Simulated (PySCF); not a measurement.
Members of one series of related molecules.

All values: PBE0/def2-SVPD (PySCF) at GFN2-xTB geometries, gas phase, one conformer each. Core orbitals are frozen in the response; Δα² is half the sum of the squared differences of the principal polarisabilities.

Problem. Rank by polarisability anisotropy Δα, highest first.
A. `[CH:1]#[C:2][CH2:3][n:4]1[n:5][cH:6][c:7]([SiH3:8])[n:9]1` with C2–C3–N4–N5 -86°
B. `[CH2:1]=[CH:2][c:3]1[n:4][nH:5][n:6][c:7]1[SiH3:8]` with C1–C2–C3–N4 -1°
C. `Cn1ncc([SiH3])n1`

Solution. B (7.82 Å³), A (6.69 Å³), C (6.36 Å³).

Problem. Rank by dipole moment, lowest first.
A. `CN1N=CC([SiH3])=N1`
B. `[CH3:1][C:2](=[O:3])[c:4]1[n:5][nH:6][n:7][c:8]1[SiH3:9]` with C1–C2–C4–N5 0°
C. `[CH2:1]=[CH:2][c:3]1[n:4][nH:5][n:6][c:7]1[SiH3:8]` with C1–C2–C3–N4 -1°

Solution. C (0.36 D), A (0.91 D), B (3.18 D).

Problem. Rank by HOMO energy, lowest first.
A. `C#Cc1n[nH]nc1[SiH3]`
B. `C#CCn1ncc([SiH3])n1`
C. `c1c([SiH3])nn(C)n1`
D. `C=Cc1n[nH]nc1[SiH3]`

Solution. B (-7.80 eV), C (-7.63 eV), A (-7.44 eV), D (-7.02 eV).

All values together:

| SMILES | formula | μ (D) | HOMO (eV) | LUMO (eV) | α (Å³) | Δα (Å³) | electrons | α per electron (Å³) |
| --- | --- | --- | --- | --- | --- | --- | --- | --- |
| C=Cc1n[nH]nc1[SiH3] | C4H7N3Si | 0.36 | -7.02 | -1.11 | 14.18 | 7.82 | 66 | 0.215 |
| CC(=O)c1n[nH]nc1[SiH3] | C4H7N3OSi | 3.18 | -7.83 | -1.83 | 14.12 | 6.73 | 74 | 0.191 |
| Cn1ncc([SiH3])n1 | C3H7N3Si | 0.91 | -7.63 | -0.32 | 12.23 | 6.36 | 60 | 0.204 |
| C#Cc1n[nH]nc1[SiH3] | C4H5N3Si | 0.32 | -7.44 | -0.93 | 13.59 | 7.67 | 64 | 0.212 |
| C#CCn1ncc([SiH3])n1 | C5H7N3Si | 0.49 | -7.80 | -0.55 | 15.16 | 6.69 | 72 | 0.211 |

Conformers: `[CH2:1]=[CH:2][c:3]1[n:4][nH:5][n:6][c:7]1[SiH3:8]` with C1–C2–C3–N4 -1°; `[CH3:1][C:2](=[O:3])[c:4]1[n:5][nH:6][n:7][c:8]1[SiH3:9]` with C1–C2–C4–N5 0°; `[CH:1]#[C:2][CH2:3][n:4]1[n:5][cH:6][c:7]([SiH3:8])[n:9]1` with C2–C3–N4–N5 -86°.

Cost: 5 timed runs behind this (TDDFT PBE0/def2-SVPD; inputs of 13 to 16 atoms) took 25 s to 2.6 min of wall time each (median 50 s), on one thread of Arm Neoverse V1 or Arm Neoverse V2 (where recorded). Some hosts were shared with other jobs, which can slow a run.
